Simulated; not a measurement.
A made-up structure of CHBFSi, doublet:

C1  (-0.430, 0.555, -0.251)
Si2  (0.330, -0.606, 0.202)
B3  (0.996, 1.295, 0.447)
F4  (0.544, -2.291, 0.399)
H5  (-1.388, 0.646, -0.750)
(Å)

It is relaxed with PBE-D4/def2-SVP and then PBE0-D4/def2-TZVP. Atoms count as bonded within 1.22 times the sum of their covalent radii (H–H: 0.88 Å). The end point is not checked to be a true minimum.

Problem. Does its bonding change? (A judgement: the text doesn't fix the answer.)

Solution. By the calculation: No: no bond forms or breaks.

Where it ends: The first stage lowers the energy by 2.94 eV in 11 steps. It ends as CHBFSi ([F][Si]1[B][CH]1):
```
5
angstrom
C -0.4552 0.5120 -0.2602
Si 0.6138 -0.6957 0.3510
B 0.7398 1.1990 0.3166
F 0.5130 -2.2786 0.3823
H -1.3605 0.8622 -0.7427
```

Labels in which every atom is bracketed show which atoms are joined, not bond orders.

For scale, one of the runs: PBE0-D4/def2-TZVP relaxation, 136 basis functions, launched by `dft run in.yaml --threads 2 --pin off --events-out ev --progress --plain --max-ram 4352MiB`. The run took about 23 s on 2 CPU threads of an Arm Neoverse V2 (shared host).
